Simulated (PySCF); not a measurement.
All of these have the formula [C6H12P]+. Level of theory: PySCF, TDDFT CAM-B3LYP/def2-SVPD, vertical, gas phase, core orbitals frozen in the response. Geometries: GFN2-xTB; one conformer of each isolated species. Triplets are in the Tamm–Dancoff approximation. 'Strongest' means the level of largest summed f among the lowest 8 singlets; it needn't be the same kind of state in each. Ions are computed without counter-ions or solvent.

**Question.** Rank by computed lowest triplet energy, lowest first.
A. `CC1=C[P@H+](C)CC1`
B. `C#CC[P@@H+](C)CC`
C. `C=C(C)[PH2+]C1CC1`
D. `C([P@@H+](C#CC)C)C`
E. `C=C[C@@H]1C[PH2+][C@@H]1C`

**Answer.** C (4.22 eV), A (4.34 eV), E (4.46 eV), D (4.87 eV), B (5.40 eV).

```
                   SMILES  T1 (eV)  first f ≥ 0.01 (nm)  strongest (eV)  α (au)  f (strongest)  gap (eV)  S1 mainly
        C=C(C)[PH2+]C1CC1     4.22                  178            6.97    86.0           0.28      9.74  H→L (94%)
        CC1=C[P@H+](C)CC1     4.34                  187            6.64    85.5           0.34      9.61  H→L (95%)
C=C[C@@H]1C[PH2+][C@@H]1C     4.46                  207            7.73    85.3           0.31      8.49  H→L (98%)
         CC#C[P@@H+](C)CC     4.87                  154            8.32    91.6           0.62     10.12  H→L (59%)
         C#CC[P@@H+](C)CC     5.40                  183            8.36    85.5           0.09     10.40  H→L (42%)
```

H and L stand for HOMO and LUMO.

- `C=C(C)[PH2+]C1CC1`: Löwdin shares by element: HOMO carbon 79% or more, phosphorus 4% (atoms not listed hold the other 16%); LUMO carbon 56% or more, phosphorus 16%, hydrogen 6% or more (atoms not listed hold the other 21%).
- `CC1=C[P@H+](C)CC1`: Löwdin shares by element: HOMO carbon 69% or more, phosphorus 7% (atoms not listed hold the other 24%); LUMO carbon 53% or more, phosphorus 14%, hydrogen 6% or more (atoms not listed hold the other 28%).
- `C=C[C@@H]1C[PH2+][C@@H]1C`: Löwdin shares by element: HOMO carbon 84% or more (atoms not listed hold the other 16%); LUMO phosphorus 40%, carbon 25% or more, hydrogen 12% or more (atoms not listed hold the other 24%).
- `CC#C[P@@H+](C)CC`: Löwdin shares by element: HOMO carbon 79% or more, phosphorus 5% (atoms not listed hold the other 16%); LUMO carbon 40% or more, phosphorus 24%, hydrogen 10% or more (atoms not listed hold the other 26%).
- `C#CC[P@@H+](C)CC`: Löwdin shares by element: HOMO (one of a set within 0.03 eV) carbon 89% or more; LUMO phosphorus 20%, carbon 20% or more, hydrogen 18% or more (atoms not listed hold the other 42%).

Run times: 5 timed runs behind this (TDDFT CAM-B3LYP/def2-SVPD; inputs of 19 atoms) took 48 s to 2.6 min of wall time each (median 63 s), on one thread of Arm Neoverse V1 or Intel Xeon Platinum 8488C (where recorded). Some hosts were shared with other jobs, which can slow a run.
